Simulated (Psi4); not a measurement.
HOSi, charge +1, singlet, geometry from GFN2-xTB (a state made from the parent by changing its charge). Base run: MP2/def2-SVP in Psi4 1.11.

Here is a job for Psi4.
```
memory 2 GB

molecule {
1 1
  O    -0.00000000   -0.00000000   -1.02917939
  Si    0.00000000    0.00000000    0.45228432
  H     0.00000000    0.00000000    1.90145462
}

set basis def2-svp

energy('mp2')
print_variables()
```

Problem. The base was run again with changes. Order these runs by total energy, lowest first: method = cisd | method = ccsd | method = mp4 | method = mp2.5.

Solution. method = mp4 (ΔE vs base (kcal/mol) -16.21), method = ccsd (ΔE vs base (kcal/mol) -1.47), method = mp2.5 (ΔE vs base (kcal/mol) 4.05), method = cisd (ΔE vs base (kcal/mol) 12.10)
